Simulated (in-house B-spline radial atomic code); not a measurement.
## RPA and G0W0 on PBEsol: the darmstadtium ion Ds⁴⁺

Configuration [Rn] 5f14 6d5 7s1, highest spin, mean-field start PBEsol. Computed with a B-spline radial code for spherical atoms: all electrons, scalar-relativistic (spin-free one-electron X2C), finite nucleus, each spin shell either full or empty, empty states to l = 9 with an (l + 1/2)⁻⁴ tail; G0W0 by contour deformation at full frequency.

The configuration is carried over from the isoelectronic series.

Without the two-electron picture change, the correlation of inner shells comes somewhat too large for so heavy an element.

RPA overbinds a lone outer s electron by self-correlation, and G0W0 tends to as well.

Command:
```bash
python run_gw.py task.json out
```
Settings (radii: box in bohr, nucleus in fm):
```
Z                        110
electrons                106
configuration            [Rn] 5f14 6d5 7s1
hamiltonian              x2c
method                   pbesol
lmax                     9
rms_radius               6.05221
spin_polarised           True
box_radius               11.96
intervals                66
ion_configuration        [Rn] 5f14 6d5
```

Time taken, with all properties: 43 s on 1 thread of Arm Neoverse N1 (shared host).

Energies (hartree):

| term | value |
| --- | --- |
| mean-field total | -44762.52479 |
| Hartree-Fock functional on these orbitals | -44758.59158 |
| direct second order | -11.766 |
| second-order exchange | 2.8392 |
| SOSEX correction | 2.6936 |

(1) What is the RPA correlation energy, and what remains with SOSEX?

Quasi-particle levels (eV):

```csv
level,occupied,mean field,Σx - vxc,Σc,QP weight,G0W0
7s up,yes,-48.04,-4.09,?,?,?
6d up,yes,-51.45,-6.78,-0.37,0.949,-58.60
6p down,yes,-100.22,-9.05,0.22,0.924,-109.05
6d down,no,-47.06,8.79,-3.54,0.949,-41.81
```

G0W0 = mean field + (Σx - vxc) + Σc, with Σc (partial-wave tail included) taken at the quasi-particle energy. Only the outer levels were computed. Levels of low weight are left out.

(2) Where does G0W0 put 7s up?

(3) What does it cost to remove one electron (to [Rn] 5f14 6d5) by differences of total energies, each species on its own start (correlation terms add to the Hartree-Fock functional)?

## Answers

(1) RPA gives -10.393 hartree (-2.67 eV per electron); RPA + SOSEX gives -7.6996, and the second-order doubles -8.9268 hartree (no singles). SOSEX takes back 26 % of the RPA value.

(2) At -53.71 eV, with Σc = -1.57 eV and a quasi-particle weight of 0.964.

(3) PBEsol 52.99 eV, Hartree-Fock functional 51.67 eV, + RPA 53.41 eV, + RPA + SOSEX 52.87 eV, + second order 54.06 eV.
